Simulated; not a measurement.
A set of 12 reactions (ligand exchange), with CCSD(T)/CBS values in kJ/mol:

```csv
reaction,ΔE
`C[O][Ge][SH]` + H₂S → `[SH][Ge][SH]` + CH₃OH,-18.3
`CC(C)[SiH](F)F` + H–F → `F[SiH](F)F` + `CCC`,-157.1
`C=N[SiH2][SbH2]` + HBr → `C=N[SiH2]Br` + `[SbH3]`,-57.5
`CS[SiH2][SiH3]` + `O[SiH3]` → `CS[SiH2]O[SiH3]` + SiH₄,-118.4
`OBB[SiH3]` + CH₃NH₂ → `CNB[SiH3]` + `BO`,-176.4
`CS[SiH2][SiH3]` + `O[SiH2]F` → `F[SiH2]O[SiH2][SiH3]` + CH₃SH,-38.1
`[CH3][SnH]([OH])[AlH2]` + H₂S → `[CH3][SnH]([OH])[SH]` + `[AlH3]`,-35.0
`BC(O)OBCl` + H₂Se → `ClB[SeH]` + `BC(O)O`,49.3
`F[SiH](F)Br` + `O=CO` → `O=CO[SiH](F)Br` + H–F,54.8
`F[CH]([SiH3])[AlH][SiH3]` + `[SiH3]P` → `[SiH3]P[SiH3]` + `F[CH]([AlH2])[SiH3]`,-19.9
`[BH2][SnH2][SiH2][SiH3]` + `C#CN` → `C#CN[SiH3]` + `[BH2][SnH2][SiH3]`,-39.1
`O[SiH2][SiH2]O[SiH3]` + `B/C=C/O` → `B/C=C/O[SiH3]` + `O[SiH2][SiH2]O`,30.2
```

Computed with an electronic-structure code on PBE0-D4/def2-TZVP structures; ΔE is electronic, products minus reactants. CCSD(T)/CBS is the MP2 limit (def2-TZVPP, def2-QZVPP) plus CCSD(T) − MP2 in def2-TZVPP, frozen cores. This one scheme is used for every species. Double bonds are as drawn, so ΔE can hold a change between cis and trans. Functionals use def2-TZVPP. B3LYP here is the variant with VWN-RPA as its local correlation; programs differ in this. Elements past krypton have def2 core potentials. For Br, Ge, Sb, Se, Sn outer-core shells are correlated without core-valence functions, which leaves a few kJ/mol of doubt a bond. Scalar relativity is left out up to krypton. One conformer a species, not always the lowest. Close contacts that the SMILES don't draw, and that count in the energies: O···B 1.70 Å in `BC(O)OBCl`; O···B 1.66 Å in `BC(O)O`.

Give the mean, mean absolute and largest difference (level minus CCSD(T)/CBS, kJ/mol) for: PBE-D4, r2SCAN-D4, B3LYP-D4, ωB97M-V, PBE, PBE0, B3LYP, HF/def2-TZVPP, MP2/def2-TZVPP, SCS-MP2/def2-TZVPP, CCSD(T)/def2-TZVPP, MP2/def2-QZVPP, SCS-MP2/def2-QZVPP, CCSD/CBS(def2). (Estimate.)

The program gave:
```tsv
level	mean	mean absolute	largest
PBE-D4	7.8	10.2	23.7
r2SCAN-D4	2.1	3.6	9.7
B3LYP-D4	0.8	2.5	5.8
ωB97M-V	-0.4	3.2	6.6
PBE	7.5	10.2	27.1
PBE0	4.9	7.1	19.7
B3LYP	0.4	5.6	16.0
HF/def2-TZVPP	-6.8	15.1	-33.0
MP2/def2-TZVPP	-3.1	3.9	-9.8
SCS-MP2/def2-TZVPP	-3.8	5.8	-11.7
CCSD(T)/def2-TZVPP	0.3	2.1	4.5
MP2/def2-QZVPP	-3.5	4.0	-8.9
SCS-MP2/def2-QZVPP	-4.1	5.5	-11.6
CCSD/CBS(def2)	-0.6	2.4	-4.3
```

The largest T1 diagnostic in the set is 0.016, for `O=CO` (customary mark 0.02).

CCSD(T)/CBS is a level of theory with its own doubt, and the functionals carry their triple-zeta basis error, so these figures describe this set and don't rank the functionals.

Wall times of runs on species here (2 to 14 atoms): PBE-D4/def2-TZVPP single point (45 runs), 0.2 to 9.5 s each on 2 to 4 threads, plus one NVIDIA H100 GPU for one of the runs; r2SCAN-D4/def2-TZVPP single point (45 runs), 0.45 to 12 s each on 2 to 4 threads, plus one NVIDIA H100 GPU for one of the runs; PBE0-D4/def2-TZVP relaxation (45 runs), 0.6 s to 3.7 min each on 2 to 4 threads, plus one NVIDIA H100 GPU for one of the runs; PBE0-D4/def2-TZVP vibrational analysis (35 runs), 1.2 s to 4 min each on 2 to 4 threads, plus one NVIDIA H100 GPU for one of the runs. They ran on various AMD EPYC, Arm Neoverse and Intel Xeon processors (where recorded). Some hosts and some GPUs were shared, so the times are rough. The program was a development build.
